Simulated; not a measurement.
The numbers below are computed, except where a source is named.
Fm II, configuration [Rn] 5f11.5 7s1 7p0.5 (fractional occupations, a model configuration).

Level of theory: scalar-relativistic Kohn-Sham, r2SCAN, spin-unpolarised, spherical densities, finite nucleus; meta-GGA in the generalised Kohn-Sham scheme; Fermi nuclear charge, rms radius 5.89 fm (estimated from 0.836 A^(1/3) + 0.57 fm) (a radial shooting solver on a logarithmic mesh with Libxc functionals).

Energy parts (eV):
| part | energy |
|---|---|
| total | -944139.37 |
| kinetic | 1153655.90 |
| electron-nucleus | -2429111.64 |
| Hartree | 346286.13 |
| exchange-correlation | -14969.76 |

Orbitals (lengths in bohr, moments of r in powers of bohr; <r^-3> diverges for s and p1/2):
orbital  occ.  eigenvalue (eV)  <r^-3>   <1/r>
1s          2        -142722.1       -   143.7
2s          2        -27627.25       -   33.97
2p          6        -22206.66   68370   26.92
3s          2        -7180.753       -   12.41
3p          6        -5700.200   17180   10.46
3d         10        -4574.313    1749   9.591
4s          2        -1931.283       -   5.435
4p          6        -1448.098    4723   4.673
4d         10        -1016.881   446.1   4.211
4f         14        -581.4787   102.6   3.868
5s          2        -452.4448       -   2.501
5p          6        -298.4410    1202   2.129
5d         10        -150.4721   96.08   1.792
6s          2         -71.7370       -   1.062
6p          6         -35.7659   182.3  0.8181
5f       11.5         -15.7866   11.73   1.232
7s          1         -10.6564       -  0.3606
7p        0.5          -5.9134   15.08  0.2615

The highest occupied level is 7p at -5.913 eV. The electron density at the nucleus is 1.368e+07 e/bohr^3 (large components only). The density falls to 0.001 e/bohr^3 at r = 4.75 bohr. Summed over all electrons, <r^2> = 76.37 bohr^2, which gives a Langevin (diamagnetic) susceptibility term of -60.5 x 10^-6 cm^3/mol.

Run time: the run behind this took 0.18 s of wall time on one thread (processor not recorded).
